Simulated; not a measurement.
Values are calculated unless marked as measured or tabulated.
Ionisation ladder of iodine, from I to I21+. Each ion is in the ground configuration listed by NIST, and IE = E(next ion) - E(this ion). Level of theory: Dirac Kohn-Sham, PBE, spin-unpolarised, spherical densities, finite nucleus; open shells fill j = l - 1/2 first; Fermi nuclear charge, rms radius 4.75 fm (a radial shooting solver on a logarithmic mesh with Libxc functionals).

| species | configuration | E (hartree) | IE, Delta-SCF (eV) | -e(HOMO) (eV) | HOMO | <r> HOMO (bohr) | IE, NIST (eV) | kind | error (eV) |
|---|---|---|---|---|---|---|---|---|---|
| I | [Kr] 4d10 5s2 5p5 | -7118.80290 | 10.731 | 6.732 | 5p3/2 | 2.52 | 10.451 | exp. | +0.280 |
| I+ | [Kr] 4d10 5s2 5p4 | -7118.40855 | 19.347 | 14.896 | 5p3/2 | 2.36 | 19.131 | exp. | +0.216 |
| I2+ | [Kr] 4d10 5s2 5p3 | -7117.69757 | 28.724 | 23.924 | 5p3/2 | 2.24 | 29.57 | exp. | -0.846 |
| I3+ | [Kr] 4d10 5s2 5p2 | -7116.64196 | 40.318 | 35.067 | 5p1/2 | 2.07 | 40.36 | exp. | -0.039 |
| I4+ | [Kr] 4d10 5s2 5p1 | -7115.16028 | 51.156 | 45.657 | 5p1/2 | 1.99 | 51.52 | exp. | -0.364 |
| I5+ | [Kr] 4d10 5s2 | -7113.28032 | 75.304 | 68.989 | 5s1/2 | 1.74 | 74.4 | semi-emp. | +0.904 |
| I6+ | [Kr] 4d10 5s1 | -7110.51294 | 88.226 | 81.692 | 5s1/2 | 1.70 | 87.6 | semi-emp. | +0.616 |
| I7+ | [Kr] 4d10 | -7107.27068 | 150.63 | 139.04 | 4d5/2 | 0.899 | 150.8 | exp. | -0.2 |
| I8+ | [Kr] 4d9 | -7101.73499 | 174.39 | 162.37 | 4d5/2 | 0.879 | 171 | theory | +3.4 |
| I9+ | [Kr] 4d8 | -7095.32610 | 198.99 | 186.56 | 4d5/2 | 0.860 | 197 | theory | +2.0 |
| I10+ | [Kr] 4d7 | -7088.01349 | 224.37 | 211.55 | 4d5/2 | 0.843 | 221 | theory | +3.5 |
| I11+ | [Kr] 4d6 | -7079.76807 | 250.51 | 237.32 | 4d5/2 | 0.827 | 247 | theory | +3.5 |
| I12+ | [Kr] 4d5 | -7070.56198 | 277.38 | 263.83 | 4d5/2 | 0.812 | 279 | theory | -1.6 |
| I13+ | [Kr] 4d4 | -7060.36838 | 307.41 | 293.40 | 4d3/2 | 0.791 | 307 | theory | +0.4 |
| I14+ | [Kr] 4d3 | -7049.07144 | 335.87 | 321.52 | 4d3/2 | 0.778 | 335 | theory | +0.9 |
| I15+ | [Kr] 4d2 | -7036.72860 | 364.99 | 350.32 | 4d3/2 | 0.765 | 365 | theory | 0.0 |
| I16+ | [Kr] 4d1 | -7023.31542 | 394.76 | 379.77 | 4d3/2 | 0.753 | 393 | theory | +1.8 |
| I17+ | [Kr] | -7008.80824 | 506.18 | 490.45 | 4p3/2 | 0.716 | 505 | theory | +1.2 |
| I18+ | [Ar] 3d10 4s2 4p5 | -6990.20630 | 537.92 | 521.99 | 4p3/2 | 0.708 | 535 | theory | +2.9 |
| I19+ | [Ar] 3d10 4s2 4p4 | -6970.43815 | 570.03 | 553.91 | 4p3/2 | 0.701 | 569 | theory | +1.0 |
| I20+ | [Ar] 3d10 4s2 4p3 | -6949.49007 | 602.47 | 586.19 | 4p3/2 | 0.693 | 601 | theory | +1.5 |
| I21+ | [Ar] 3d10 4s2 4p2 | -6927.34987 | 651.39 | 634.55 | 4p1/2 | 0.669 | 649 | theory | +2.4 |

Reference values: NIST Atomic Spectra Database (exp. = measured, semi-emp. = semi-empirical, theory = theoretical value adopted there). Errors are taken from the NIST values before rounding. The ionisation energy per charge of the ion left behind rises most, in proportion, at I7+ ([Kr] 4d10), from 12.604 to 18.829 eV. Against the entries that are not theoretical the mean signed error is +0.2 % and the largest -2.9 %. Spin polarisation and multiplet splitting are left out, so open shells lie too high by an amount that depends on their filling.

Beside tabulated values, note that spin-unpolarised runs miss the spin-polarisation part of the exchange energy of open shells.

Cost: 23 timed runs behind this took 0.09 to 0.15 s of wall time each (median 0.12 s), on one thread (processor not recorded).
